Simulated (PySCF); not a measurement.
Isomers of C2H4N2. Isolated molecules, 0 K electronic values unless said otherwise. One relaxed conformer stands for each flexible species; it need not be the lowest. Strings in code marks are SMILES.

All values below come from PBE-D3(BJ)/def2-TZVP // B3LYP-D3(BJ)/def2-TZVP (PySCF 2.14.0). 

```csv
species,LUMO (eV),HOMO (eV)
`C(NC)#N`,-0.57,-6.15
`[H]/N=C\C=N/[H]` (N–C–C–N torsion 180°),-3.11,(withheld)
`CN=C=N`,-0.33,-6.31
`C(N)=C=N`,-1.47,-4.59
`N(=C/N=C)/[H]` (C–N–C–N torsion 68°),(withheld),-6.09
`NC#CN`,–,-4.73
```

Question: Complete the blanks.

Answer: 
- `[H]/N=C\C=N/[H]` (N–C–C–N torsion 180°), HOMO (eV): -6.25
- `N(=C/N=C)/[H]` (C–N–C–N torsion 68°), LUMO (eV): -2.41
